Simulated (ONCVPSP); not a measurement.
# Building the ONCV potential for plutonium (Pu) (PBEsol, fully relativistic).

ONCVPSP 4.0.1 input, shortened (lines: element, Z, core and valence counts, functional; n l f; lmax; l rc ep ncon nbas qcut; lloc lpopt rc5 dvloc0; l nproj debl; icmod fcfact rcfact), PBEsol, fully relativistic:

```
  Pu 94.00   13    4  -116133      upf
    1    0    2.00
    2    0    2.00
    2    1    6.00
    3    0    2.00
    3    1    6.00
    3    2   10.00
    4    0    2.00
    4    1    6.00
    4    2   10.00
    4    3   14.00
    5    0    2.00
    5    1    6.00
    5    2   10.00
    5    3    6.00
    6    0    2.00
    6    1    6.00
    7    0    1.00
    3
    0    2.40    0.00    4    8    6.00
    1    1.70    0.00    5    9    5.20
    2    2.40    0.02    4    7    3.50
    3    1.35    0.00    4    9   11.70
    4    3    1.30    4.00
    0    2    3.30
    1    2    0.60
    2    3    3.50
    3    2    2.80
    0    0.00    0.00
```

Open shells are filled in proportion to 2j + 1.

In the p channel the program set the typed energies aside and used -0.965, 0.250 Ha (j = l + 1/2; the other j can differ). In the d channel the program set the typed energies aside and used 0.050, 3.550, 7.050 Ha (j = l + 1/2; the other j can differ).

**Question.** Estimate the cutoffs (Ha) at which the residual kinetic energy of the hardest occupied pseudo-wave falls to 1 and 0.1 mHa per electron.

**Answer.** 54 Ha and 85 Ha.

**Question.** Does the potential have ghost states?

**Answer.** No bound ghost flagged; GHOST(+) flagged for s at 59.5 eV, p3/2 at 106.6 eV.

**Question.** Tests: 5f6 6s2 6p6 7s2; 5f6 6s2 6p6 7s0; 5f5 6s2 6p6 7s0; 5f7 6s2 6p6 7s0. Which has the largest error in its energy relative to the reference configuration, and how large is it?

**Answer.** 5f5 6s2 6p6 7s0, with -22 meV (all-electron minus pseudo) on +33.12 eV.

Time and hardware: the ONCVPSP run behind this needed 13 s of wall time on one thread (processor not recorded).
